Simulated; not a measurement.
Results of a calculation; reference values are marked as such.
Species: the actinium ion Ac60+. Configuration: [Ar] 3d10 4s1. Level of theory: non-relativistic Kohn-Sham, exchange-only B88, spin-polarised, spherical densities, point nucleus; open shells are filled with parallel spins first (spin-orbit coupling, left out, can overturn this in heavy ions); relativity is left out, which matters for an element this heavy (a radial shooting solver on a logarithmic mesh with Libxc functionals).

Normalised radial functions P(r) = r R(r), r in bohr:

r	3s down	3p down	4s up
0.0008095	0.2074	0.0046	0.1250
0.001021	0.2565	0.0073	0.1546
0.001298	0.3180	0.0116	0.1916
0.00165	0.3913	0.0185	0.2357
0.002097	0.4770	0.0293	0.2873
0.002666	0.5745	0.0461	0.3461
0.003362	0.6774	0.0710	0.4079
0.004274	0.7867	0.1102	0.4736
0.005434	0.8880	0.1690	0.5342
0.006908	0.9632	0.2555	0.5788
0.008711	0.9865	0.3742	0.5917
0.01107	0.9263	0.5425	0.5533
0.01408	0.7422	0.7624	0.4392
0.0179	0.4024	1.0284	0.2302
0.02275	-0.0984	1.3134	-0.0759
0.02869	-0.6887	1.5486	-0.4327
0.03648	-1.2785	1.6480	-0.7787
0.04637	-1.6253	1.4654	-0.9561
0.05895	-1.4703	0.8792	-0.7982
0.07434	-0.6966	-0.0844	-0.2480
0.0945	0.6239	-1.3046	0.5933
0.1201	1.9873	-2.3468	1.2721
0.1527	2.7420	-2.7604	1.2149
0.1942	2.5378	-2.3768	0.1903
0.2448	1.6827	-1.5262	-1.2215
0.3113	0.7547	-0.6787	-2.1036
0.3957	0.2155	-0.1959	-1.8386
0.503	0.0354	-0.0331	-0.9448
0.6344	0.0032	-0.0031	-0.2901
0.8064	0.0001	-0.0001	-0.0445
1.025	0.0000	0.0000	-0.0030

3s down: eigenvalue -7307.3 eV, 2 radial nodes at r = 0.0218, 0.0850 bohr, <r> = 0.173 bohr, 90 % of the charge inside 0.251 bohr. 3p down: eigenvalue -7063.5 eV, 1 radial node at r = 0.0730 bohr, <r> = 0.164 bohr, 90 % of the charge inside 0.243 bohr. 4s up: eigenvalue -3773.9 eV, 3 radial nodes at r = 0.0216, 0.0801, 0.200 bohr, <r> = 0.330 bohr, 90 % of the charge inside 0.463 bohr.

Run time: the calculation behind this needed 0.15 s of wall time on one thread (processor not recorded).
